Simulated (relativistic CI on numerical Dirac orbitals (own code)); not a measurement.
**Charge states of nobelium**

Method of calculation: Dirac-Coulomb-Breit CI, KLI orbitals optimised for each configuration, model QED, valence Slater integrals scaled by 0.9 (own radial code, finite nucleus).

Each species is treated in one configuration, given outside its closed core. Radial values are for the open shell of highest l, unscaled and averaged over j; ζ includes the Breit term. Labels give the leading LS character, summed over repeated terms.

```csv
Ion,Configuration,Its lowest level,LS weight (%),ζ (cm⁻¹),Next level,E (cm⁻¹),F² (cm⁻¹),F⁴ (cm⁻¹)
No,5f14 7s2,1S_0,100,,,,,
No⁺,5f14 7s,2S_1/2,100,,,,,
No²⁺,5f14,1S_0,100,,,,,
No³⁺,5f13,2F°_7/2,100,5229,2F°_5/2,18268,,
No⁴⁺,5f12,3H_6,97,5467,3F_4,4135.7,102000,66970
No⁵⁺,5f11,4I°_15/2,89,5718,J = 9/2 (mixed),11237,105400,69490
No⁶⁺,5f10,5I_8,72,5978,J = 5 (mixed),14772,108600,71820
No⁷⁺,5f9,6H°_15/2,60,6246,J = 9/2 (mixed),10005,111500,74020
No¹⁵⁺,4f14 5d10 5f7 6s2,8S°_7/2,62,6911,J = 7/2 (mixed),24576,124600,83850
No¹⁶⁺,4f14 5d10 5f6 6s2,J = 0 (mixed),45,7223,J = 1 (mixed),12630,126800,85480
No¹⁷⁺,4f14 5d10 5f5 6s2,J = 5/2 (mixed),41,7540,6H°_7/2,14768,128900,87050
No¹⁸⁺,4f14 5d10 5f4 6s2,5I_4,63,7861,5I_5,17973,130900,88570
No¹⁹⁺,4f14 5d10 5f3 6s2,4I°_9/2,71,8187,J = 3/2 (mixed),20827,132900,90050
No²⁰⁺,4f14 5d10 5f2 6s2,3H_4,83,8517,3F_2,11931,134800,91480
No²¹⁺,4f14 5d10 5f 6s2,2F°_5/2,100,8851,2F°_7/2,31092,,
No²²⁺,4f14 5d10 6s2,1S_0,100,,,,,
No²³⁺,4f14 5d10 6s,2S_1/2,100,,,,,
No²⁴⁺,4f14 5d10,1S_0,100,,,,,
No²⁵⁺,4f14 5d9,2D_5/2,100,63370,2D_3/2,158660,,
```

With one configuration, terms of near-neutral atoms and ions can be 10 to 25 % off, and close levels can change places.

At low charge ζ of a weakly bound d or f electron comes out too small.

Cost: 19 timed runs behind this needed 0.08 to 0.21 s of wall time each (median 0.12 s), on one thread (processor not recorded).
